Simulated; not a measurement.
Ga(H)(OH)2(PH3) (GaH6O2P), SMILES P.[OH][GaH][OH] (of its parts, which are bonded in the computed structure), neutral, multiplicity 1.

Geometry: PBE-D3(BJ)/def2-SVP. The structure was generated by enumeration; whether it is a known compound was not checked. The values are those of a single conformer.

Two levels are set side by side: PBE/def2-SVPD and CAM-B3LYP/def2-SVPD. Energy differences of separate SCF runs at the same geometry; the states with an electron removed or added have multiplicity 2 and 2. Differences are taken from unrounded values.

```
quantity                           CAM-B3LYP   PBE  PBE minus CAM-B3LYP
---------------------------------  ---------  ----  -------------------
vertical ionisation energy (eV)        10.08  9.30                -0.78
vertical singlet–triplet gap (eV)       6.08  5.27                -0.81
```
